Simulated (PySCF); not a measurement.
**Lr(58+): ionisation energy**

Lr(58+) [Kr] 4d9 [4d3/2^4 4d5/2^5, M_J = 5/2] → Lr(59+) [Kr] 4d8 [4d3/2^4 4d5/2^4, M_J = 4], as a difference of total energies. Calculation: PySCF 2.14, in an even-tempered Gaussian basis (16 s from 9.9 bohr⁻², ratio 2.8; 14 p from 13 bohr⁻², ratio 2.8; 9 d from 13 bohr⁻², ratio 2.8; 3 f from 54 bohr⁻², ratio 3); the two-component X2C-1e Hamiltonian. Correlated levels: [Ar] 3d10 frozen; the 88 highest virtual spinors dropped. "Screened" scales the spin-orbit matrix elements by Boettger's factors to mimic the two-electron term; Breit and QED terms are absent.

| method | ionisation energy (eV) |
| --- | --- |
| GHF (spin-free) | 3862.4 |
| GMP2 (spin-free) | 3862.9 |
| GHF (screened spin-orbit) | 3820.7 |
| GMP2 (screened spin-orbit) | 3821.2 |

Breit and QED terms and the two-electron picture change are absent.

The spin-free rows relax to the high-spin LS determinant and lack the spin-orbit shift.

The labels give the starting determinants; with spin-orbit coupling the two ends relaxed to ⟨J²⟩ = 8.75, ⟨L²⟩ = 6.41, ⟨S²⟩ = 1.16 and ⟨J²⟩ = 20.00, ⟨L²⟩ = 13.75, ⟨S²⟩ = 2.07.

For comparison: 3821 ± 6 eV (theoretical estimate listed by NIST; NIST Atomic Spectra Database, ionization energies).
